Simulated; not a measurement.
Problem. Neutral polonium, configuration [Hg] 6p4. Method: Dirac Kohn-Sham, BLYP, spin-unpolarised, spherical densities, point nucleus; open shells are shared between the two j in proportion to 2j + 1; speed of light set to 685.18 atomic units (5 times the physical value, a model run); computed with a radial shooting solver on a logarithmic mesh with Libxc functionals. Some entries of the table are withheld. Estimate them.

orbital     occ.  eigenvalue (hartree)  <1/r> (bohr^-1)  r(max) (bohr)
1s1/2          2             -3065.168              (1)        0.01187
2s1/2          2             -520.7218            19.88        0.06453
2p1/2          2             -501.9332            19.92        0.04991
2p3/2          4             -499.1329            19.77        0.05019
3s1/2          2             -125.6316            7.738         0.1758
3p1/2          2             -116.6519              (2)         0.1650
3p3/2          4             -116.0333              (3)         0.1655
3d3/2          4             -99.33276            7.595         0.1296
3d5/2          6             -99.16536            7.583         0.1297
4s1/2          2             -28.64973            3.425         0.3887
4p1/2          2             -24.66732            3.341         0.3866
4p3/2          4             -24.51634            3.327         0.3878
4d3/2          4             -17.17663            3.157         0.3778
4d5/2          6             -17.14022            3.153         0.3781
4f5/2          6              -7.15645              (4)         0.3303
4f7/2          8              -7.14710              (5)         0.3305
5s1/2          2              -5.05771            1.490         0.8347
5p1/2          2                   (6)            1.388         0.8732
5p3/2          4                   (7)            1.382         0.8759
5d3/2          4              -1.37084            1.132            (8)
5d5/2          6              -1.36572            1.130            (9)
6s1/2          2              -0.48350           0.5503          2.004
6p1/2    1.33333              -0.20744           0.4412           (10)
6p3/2    2.66667              -0.20476           0.4389           (11)

Solution. 
(1) 1s1/2 <1/r> (bohr^-1): 84.08
(2) 3p1/2 <1/r> (bohr^-1): 7.696
(3) 3p3/2 <1/r> (bohr^-1): 7.657
(4) 4f5/2 <1/r> (bohr^-1): 2.859
(5) 4f7/2 <1/r> (bohr^-1): 2.857
(6) 5p1/2 eigenvalue (hartree): -3.67429
(7) 5p3/2 eigenvalue (hartree): -3.64443
(8) 5d3/2 r(max) (bohr): 0.9909
(9) 5d5/2 r(max) (bohr): 0.9920
(10) 6p1/2 r(max) (bohr): 2.359
(11) 6p3/2 r(max) (bohr): 2.370

Timing: the calculation behind this took 0.17 s of wall time on one thread of Arm Neoverse V2. The host was shared, so the time is rough.
